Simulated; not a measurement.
Ac57+, 32 electrons, occupied as [Ar] 3d10 4s2 4p2. Calculated with a radial shooting solver on a logarithmic mesh with Libxc functionals: non-relativistic Kohn-Sham, PBE, spin-polarised, spherical densities, point nucleus; open shells are filled with parallel spins first (spin-orbit coupling, left out, can overturn this in heavy ions); relativity is left out, which matters for an element this heavy.

Normalised radial functions P(r) = r R(r), r in bohr:

r           3p up  3p down
0.001463   0.0146   0.0146
0.00186    0.0232   0.0232
0.002365   0.0366   0.0366
0.003006   0.0575   0.0575
0.003791   0.0882   0.0882
0.004819   0.1361   0.1361
0.006127   0.2073   0.2073
0.007788   0.3106   0.3107
0.009901   0.4557   0.4558
0.01259    0.6505   0.6506
0.01587    0.8869   0.8870
0.02018    1.1667   1.1668
0.02565    1.4395   1.4396
0.03261    1.6221   1.6223
0.04146    1.5900   1.5902
0.05228    1.2255   1.2257
0.06646    0.4264   0.4265
0.08449   -0.7203  -0.7203
0.1074    -1.9028  -1.9029
0.1365    -2.6577  -2.6582
0.1722    -2.6578  -2.6587
0.2189    -1.9708  -1.9710
0.2783    -1.0525  -1.0509
0.3538    -0.3821  -0.3802
0.4497    -0.0861  -0.0855
0.5672    -0.0116  -0.0115
0.721     -0.0007  -0.0007
0.9166    0.0000  0.0000

3p up: eigenvalue -6801.6 eV, 1 radial node at r = 0.0731 bohr, <r> = 0.165 bohr, 90 % of the charge inside 0.244 bohr. 3p down: eigenvalue -6798.7 eV, 1 radial node at r = 0.0731 bohr, <r> = 0.165 bohr, 90 % of the charge inside 0.244 bohr.

Run time: the calculation behind this took 0.11 s of wall time on one thread (processor not recorded).
